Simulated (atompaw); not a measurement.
# Scattering properties, PAW (atompaw) potential for Ag

Ag (Z = 47), PAW, made with atompaw 4.2.0.5 (LDA (PW92), scalar-relativistic). Core [Ar] 3d10 4s2, reference 4p6 4d10 5s0 5p1. Waves: 5s (bound, empty): rc 2.70 bohr; 5s channel at 0.05 Ry: rc 2.70 bohr; 4p (bound): rc 1.10 bohr; 5p (bound): rc 2.00 bohr; 4d (bound): rc 2.70 bohr; 4d channel at 3.15 Ry: rc 2.70 bohr; 4f channel at 0.45 Ry: rc 2.70 bohr; 4f channel at 2.95 Ry: rc 2.70 bohr. Local part: troulliermartins scheme with l = 4 at 0 Ry, radius 1.90 bohr. Core correction: smooth core density matched at 2.10 bohr. Augmentation charge: sinc compensation charge, radius 2.40 bohr; PAW radius 2.70 bohr; waves and projectors: custom rrkj gramschmidtortho.

The phase is arctan(r·u′/u) with u = r·R(r), unwrapped; energies in Ry, scanned from -6 to 5 Ry. A pole is an energy at which the radial function vanishes at the test radius. The pseudo phase is shifted by a multiple of π to meet the all-electron one at the reference energy, and phase errors are pseudo minus all-electron; the curves can meet again beyond the range given. Levels narrower than the energy grid can be missing from the lists of poles.

```
channel  radius (bohr)  reference energy (Ry)  poles, all-electron  poles, pseudo  unbroken range about the reference energy with phases within 0.05 rad  phase error 1 Ry above the reference energy (rad)
      s           2.71                  -0.44                 1.30    -3.54, 1.30                                                            -3.5 to 4.0                                             +0.000
      p           2.71                  -0.14          -4.46, 2.46    -4.46, 2.11                                                              below 2.2                                             -0.014
      d           2.71                  -0.71          -0.53, 4.64    -0.53, 4.66                                                        the whole range                                             +0.001
      f           2.71                   0.45                 3.19           3.19                                                              below 4.1                                             -0.003
```

Note: ghost state, extra bound levels that the all-electron valence spectrum of the same l lacks: s at -48.4 eV. A true bound ghost makes a file unfit for plane-wave use.

Phases in the d channel:

| E (Ry) | all-electron | pseudo |
| --- | --- | --- |
| -6.00 | 1.420 | 1.420 |
| -5.52 | 1.414 | 1.414 |
| -5.04 | 1.407 | 1.406 |
| -4.56 | 1.398 | 1.398 |
| -4.08 | 1.388 | 1.388 |
| -3.60 | 1.376 | 1.376 |
| -3.12 | 1.360 | 1.360 |
| -2.64 | 1.340 | 1.340 |
| -2.16 | 1.311 | 1.311 |
| -1.68 | 1.263 | 1.263 |
| -1.20 | 1.134 | 1.134 |
| -0.72 | -1.073 | -1.073 |
| -0.24 | -1.740 | -1.740 |
| 0.24 | -1.869 | -1.868 |
| 0.72 | -2.006 | -2.005 |
| 1.20 | -2.267 | -2.263 |
| 1.68 | -2.965 | -2.958 |
| 2.16 | -3.947 | -3.944 |
| 2.64 | -4.351 | -4.350 |
| 3.12 | -4.516 | -4.516 |
| 3.60 | -4.604 | -4.604 |
| 4.08 | -4.662 | -4.662 |
| 4.56 | -4.706 | -4.705 |

Run time: the atompaw run behind this took 7.3 s (wall time) on one thread (processor not recorded).
